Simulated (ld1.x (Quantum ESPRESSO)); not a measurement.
## LDA (PZ) TM dataset for Fm, scalar-relativistic all-electron reference.

Input for ld1.x (Quantum ESPRESSO) 7.5:

```
&input
   title='Fm', zed=100., rel=1, dft='PZ', iswitch=3,
   config='[Rn] 5f12 6d0.5 7s1.5 7p0',
   nld=4, rlderiv=4.35, eminld=-2.0, emaxld=5.0, deld=0.02
 /
 &inputp
   pseudotype=2, tm=.true., lloc=2,
   nlcc=.true., new_core_ps=.true., rcore=0.85,
   file_pseudopw='Fm.UPF', file_wfcaegen='ae.wfc', file_wfcncgen='nc.wfc', file_beta='beta', file_chi='chi'
 /
4
7S  1  0   1.50   0.00  3.00  3.00  0.0
7P  2  1   0.00   0.00  3.10  3.10  0.0
5F  4  3  12.00   0.00  1.35  1.35  0.0
6D  3  2   0.50   0.00  4.00  4.00  0.0
 &test
   configts(1)='5f12 6d0.5 7s1.5 7p0'
 /
```

Command:

```bash
ld1.x < Fm.in > Fm.out
```

The program printed (shortened: banner, matrices, multipoles, cross overlaps and the repeated all-electron block are left out):

```
Program LD1 v.7.5
     --------------------------- All-electron run ----------------------------

     Fm
     scalar relativistic calculation

     atomic number is100.00
     dft =PZ   lsd =0 sic =0 latt =0  beta=0.20 tr2=1.0E-14
     Exchange-correlation= PZ
                           (   1   1   0   0   0   0   0)
     mesh =1297 r(mesh) =  98.97129 a.u. xmin = -7.00 dx = 0.01250
     1 Ry =  13.60569312 eV, c = 137.03599908

     n l     nl                  e(Ry)          e(Ha)          e(eV)
     1 0     1S 1( 2.00)    -10502.1972     -5251.0986   -142889.6716
     2 0     2S 1( 2.00)     -2029.2847     -1014.6423    -27609.8244
     2 1     2P 1( 6.00)     -1627.1977      -813.5989    -22139.1530
     3 0     3S 1( 2.00)      -525.4748      -262.7374     -7149.4484
     3 1     3P 1( 6.00)      -416.1360      -208.0680     -5661.8189
     4 0     4S 1( 2.00)      -140.0017       -70.0008     -1904.8195
     4 1     4P 1( 6.00)      -104.4675       -52.2337     -1421.3524
     3 2     3D 1(10.00)      -334.1406      -167.0703     -4546.2149
     5 0     5S 1( 2.00)       -32.1579       -16.0789      -437.5300
     5 1     5P 1( 6.00)       -20.7328       -10.3664      -282.0844
     4 2     4D 1(10.00)       -73.2539       -36.6270      -996.6703
     6 0     6S 1( 2.00)        -4.4346        -2.2173       -60.3354
     5 2     5D 1(10.00)       -10.0332        -5.0166      -136.5085
     4 3     4F 1(14.00)       -41.6604       -20.8302      -566.8189
     6 1     6P 1( 6.00)        -1.8463        -0.9232       -25.1207
     5 3     5F 1(12.00)        -0.3766        -0.1883        -5.1245
     6 2     6D 1( 0.50)        -0.0552        -0.0276        -0.7506
     7 0     7S 1( 1.50)        -0.3187        -0.1594        -4.3363
     7 1     7P 1( 0.00)        -0.0742        -0.0371        -1.0099

     final scf error:  2.2E-15 reached in  24 iterations

     Etot =  -69433.606361 Ry,  -34716.803180 Ha, -944692.340566 eV

     Ekin =   85304.989918 Ry,   42652.494959 Ha, 1160633.514679 eV
     Encl = -179202.391910 Ry,  -89601.195955 Ha,-2438172.751236 eV
     Eh   =   25532.580682 Ry,   12766.290341 Ha,  347388.457396 eV
     Exc  =   -1068.785050 Ry,    -534.392525 Ha,  -14541.561406 eV

     normalization and overlap integrals

     s(1S/1S) =  1.000000  <r> =   0.0120  <r2> =    0.0002  r(max) =   0.0069
     s(2S/2S) =  1.000000  <r> =   0.0502  <r2> =    0.0030  r(max) =   0.0421
     s(2P/2P) =  1.000000  <r> =   0.0481  <r2> =    0.0028  r(max) =   0.0372
     s(3S/3S) =  1.000000  <r> =   0.1300  <r2> =    0.0194  r(max) =   0.1203
     s(3P/3P) =  1.000000  <r> =   0.1364  <r2> =    0.0216  r(max) =   0.1249
     s(4S/4S) =  1.000000  <r> =   0.2792  <r2> =    0.0879  r(max) =   0.2678
     s(4P/4P) =  1.000000  <r> =   0.3050  <r2> =    0.1055  r(max) =   0.2886
     s(3D/3D) =  1.000000  <r> =   0.1247  <r2> =    0.0182  r(max) =   0.1023
     s(5S/5S) =  1.000000  <r> =   0.5656  <r2> =    0.3576  r(max) =   0.5392
     s(5P/5P) =  1.000000  <r> =   0.6430  <r2> =    0.4642  r(max) =   0.6110
     s(4D/4D) =  1.000000  <r> =   0.3151  <r2> =    0.1141  r(max) =   0.2922
     s(6S/6S) =  1.000000  <r> =   1.2499  <r2> =    1.7485  r(max) =   1.1415
     s(5D/5D) =  1.000000  <r> =   0.7432  <r2> =    0.6275  r(max) =   0.6753
     s(4F/4F) =  1.000000  <r> =   0.3047  <r2> =    0.1078  r(max) =   0.2484
     s(6P/6P) =  1.000000  <r> =   1.6127  <r2> =    2.9470  r(max) =   1.3942
     s(5F/5F) =  1.000000  <r> =   1.1265  <r2> =    1.6038  r(max) =   0.8248
     s(6D/6D) =  1.000000  <r> =   4.1330  <r2> =   22.4294  r(max) =   2.4469
     s(7S/7S) =  1.000000  <r> =   3.8070  <r2> =   16.5478  r(max) =   3.1419
     s(7P/7P) =  1.000000  <r> =   6.3208  <r2> =   46.5437  r(max) =   5.0522

     ------------------------ End of All-electron run ------------------------

     --------------------- Generating NC pseudopotential ---------------------

      Generating local pot.: lloc=2, matching radius rcloc =   4.0000

      Computing core charge for nlcc:

       r > 0.86 : true rho core
      Core charge pseudized with two Bessel functions
      Integrated core pseudo-charge :  38.06

      Wfc   7S  rcut= 2.989  Using Troullier-Martins method

      Wfc   7P  rcut= 3.064  Using Troullier-Martins method

      Wfc   5F  rcut= 1.343  Using Troullier-Martins method

     ------------------- End of pseudopotential generation -------------------

     Computing logarithmic derivative in   4.37584

       Warning: n=4, l=3 expected 0 nodes, found 1
       Setting wfc to zero for this iteration
       (This warning will only be printed once per wavefunction)

     Computing logarithmic derivative in   4.37584
     Computing the partial wave expansion
     R is outside the sphere for l=    0 j= 0.00
     R is outside the sphere for l=    1 j= 0.00
       no projector for channel:   2
     R is outside the sphere for l=    3 j= 0.00

     ---------------------- Testing the pseudopotential ----------------------

     Fm
     scalar relativistic calculation

     atomic number is100.00   valence charge is 14.00
     dft =PZ   lsd =0 sic =0 latt =0  beta=0.20 tr2=1.0E-14
     mesh =1297 r(mesh) =  98.97129 xmin = -7.00 dx = 0.01250

     n l     nl             e AE (Ry)        e PS (Ry)    De AE-PS (Ry)
     4 3     5F   1(12.00)       -0.37665       -0.37664       -0.00001
     3 2     6D   1( 0.50)       -0.05517       -0.05517       -0.00000
     1 0     7S   1( 1.50)       -0.31871       -0.31872        0.00000
     2 1     7P   1( 0.00)       -0.07423       -0.07423       -0.00000

     eps = 6.5E-15  iter = 10

     Etot =  -69433.606361 Ry,  -34716.803180 Ha, -944692.340566 eV
     Etotps =  -251.894915 Ry,    -125.947458 Ha,   -3427.204915 eV

     Ekin =     217.595538 Ry,     108.797769 Ha,    2960.538113 eV
     Encl =    -277.125346 Ry,    -138.562673 Ha,   -3770.482420 eV
     Ehrt =     131.786401 Ry,      65.893201 Ha,    1793.045330 eV
     Ecxc =    -149.516121 Ry,     -74.758060 Ha,   -2034.270459 eV
     (Ecc =    -117.077103 Ry,     -58.538551 Ha,   -1592.915135 eV)
     Epseu=    -174.635387 Ry,     -87.317693 Ha,   -2376.035479 eV

     ---------------------- End of pseudopotential test ----------------------
```

Note: ghost state, extra bound levels that the all-electron valence spectrum of the same l lacks: s at -2.11 eV. A true bound ghost makes a file unfit for plane-wave use.

Generation and configuration tests took about 3 s on one core of a shared server CPU.
